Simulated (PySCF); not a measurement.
Magnetic shielding above rings: a mixed set.

NICS = −σ at a ghost point: NICS(0) at the centroid of the ring atoms, NICS(1) 1 Å to either side along the normal of their mean plane, zz for the tensor component along that normal. Level: GIAO PBE0/pcSseg-1 (PySCF, non-relativistic, gas phase) on the GFN2-xTB geometries, one conformer each. Atom numbers follow the mapped SMILES.

Question: Order these rings by mean NICS(1)zz, lowest (most negative) first (ppm).
A. ring C3–C5–C6–C8–C9 in `[CH2:1]=[CH:2][C@:3]1([Cl:4])[CH2:5][C@@H:6]2[O:7][C@@H:8]2[CH2:9]1`
B. ring C1–C2–C3–C4–C10–C11 in `[cH:1]1[cH:2][cH:3][c:4](-[c:5]2[o:6][cH:7][cH:8][p:9]2)[cH:10][cH:11]1`
C. ring C4–C5–C6–C7–C8–C9 in `[Cl:1][c:2]1[nH:3][c:4]2[cH:5][cH:6][cH:7][cH:8][c:9]2[p:10]1`
D. ring C2–C3–C4–P5–C8–C9 in `[O:1]=[C:2]1[CH2:3][CH2:4][PH+:5]([CH2:6][OH:7])[CH2:8][CH2:9]1` (charge +1)
E. ring C4–O5–C6–C8–C9–C11 in `[CH2:1]=[CH:2][O:3][c:4]1[o:5][c:6]([F:7])[cH:8][c:9](=[O:10])[c:11]1[Cl:12]`
F. ring C2–C3–C4 in `[F:1][CH:2]1[CH2:3][CH2:4]1`

Answer: C (-29.6), B (-24.5), F (-19.8), E (-5.4), A (-3.0), D (4.5).

| SMILES | ring | NICS(0) | NICS(1) | NICS(1)zz | HOMA | rms pucker (Å) | ring atoms with four or more neighbours |
| --- | --- | --- | --- | --- | --- | --- | --- |
| Clc1[nH]c2ccccc2p1 | 6-membered carbocycle; formal bonds all aromatic | -10.0 | -11.8 | -29.6 | 0.96 | 0.00 | 0 |
| c1ccc(-c2occp2)cc1 | 6-membered carbocycle; formal bonds all aromatic | -7.2 | -10.1 | -24.5 | 0.99 | 0.00 | 0 |
| FC1CC1 | 3-membered carbocycle; formal bonds all single | -38.5 | -8.1 | -19.8 | – | 0.00 | 3 |
| C=COc1oc(F)cc(=O)c1Cl | 6-membered ring with O; bonds drawn aromatic by RDKit's count | -3.8 | -4.4 | -5.4 | -0.08 | 0.00 | 0 |
| C=C[C@]1(Cl)C[C@@H]2O[C@@H]2C1 | 5-membered carbocycle; formal bonds all single | -7.4 | -4.1 | -3.0 | – | 0.11 | 5 |
| O=C1CC[PH+](CO)CC1 | 6-membered ring with P; formal bonds all single | -0.7 | -1.4 | 4.5 | – | 0.25 | 5 |

NICS(0) gives another order. The isotropic NICS(1) gives the same order. HOMA uses Krygowski's 1993 parameters; it is left out where a ring has a four-coordinate atom, a triple bond, no multiple bond or a kind of bond without parameters. NICS(1) and NICS(1)zz are means over the two faces.

Timing: 6 timed runs behind this (PBE0/pcSseg-1 NMR shielding; inputs of 9 to 21 atoms) took 6.7 to 70 s of wall time each (median 46 s), on one thread of Arm Neoverse V1 (where recorded). Some machines were shared with other jobs, which can slow a run.
